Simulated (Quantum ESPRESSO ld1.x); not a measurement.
The numbers below are computed, except where a source is named.
The mendelevium ion Md4+, 97 electrons, occupied as [Xe] 4f14 5d10 5f(up 6, down 6) 6p6 6s(up 1, down 0) (spins set by hand, not the high-spin state). Level of theory: scalar-relativistic Kohn-Sham, LDA (Slater exchange, Perdew-Wang correlation), spin-polarised, spherical densities, point nucleus (ld1.x of Quantum ESPRESSO 7.5).

Radial electron density D(r) = 4 pi r^2 rho(r):

r (bohr)  D(r) (e/bohr)   spin D(r)
0.001029          38.68     0.00963
0.001188          45.44      0.0112
0.001373          53.10      0.0129
0.001585          61.68      0.0147
0.001845          71.71      0.0168
0.002131          82.03      0.0187
0.002461          92.98      0.0206
0.002842          104.3      0.0223
0.003283          115.5      0.0235
0.003791          126.2      0.0242
0.004413          136.3      0.0240
0.005097          143.9      0.0228
0.005886          149.0      0.0205
0.006798          151.1      0.0169
0.007851          150.1      0.0124
0.009067          146.2     0.00753
0.01056           140.1     0.00291
0.01219           134.2    0.000393
0.01408           130.6     0.00112
0.01626           131.6     0.00627
0.01878           138.9      0.0161
0.02186           153.6      0.0301
0.02525           172.0      0.0433
0.02916           190.1      0.0512
0.03367           202.2      0.0488
0.03889           203.5      0.0347
0.04491           193.6      0.0137
0.05228           176.4    -0.00198
0.06038           163.8     0.00421
0.06973           163.6      0.0358
0.08053           176.9      0.0774
0.093             194.0      0.0972
0.1074            199.9      0.0717
0.125             184.0      0.0149
0.1444            155.5    -0.00551
0.1668            133.2      0.0513
0.1926            131.2       0.146
0.2224            143.7       0.172
0.259             149.8      0.0789
0.2991            133.0    -0.00477
0.3454            100.1      0.0753
0.3989            70.15       0.284
0.4606            55.77       0.381
0.532             53.88       0.215
0.6193            53.15     -0.0227
0.7153            47.01      0.0653
0.826             37.23       0.532
0.954             27.95        1.06
1.102             20.95        1.29
1.272             15.66        1.12
1.481             10.85       0.716
1.711             6.832       0.351
1.976             3.691       0.126
2.282             1.656      0.0288
2.635            0.5988     0.00175
3.043            0.1694    -0.00155
3.543           0.03303   -0.000654
4.091          0.005089   -0.000145
4.725         0.0005533  -0.0000203

D(r) has 5 maxima, at r = 0.00696, 0.0368, 0.105, 0.251, 0.567 bohr, and minima at 0.0148, 0.0649, 0.181, 0.511 bohr, inside which lie 1.81, 10.67, 30.18, 63.41 electrons.

Timing: the calculation behind this took 1.8 s of wall time on one thread (processor not recorded).
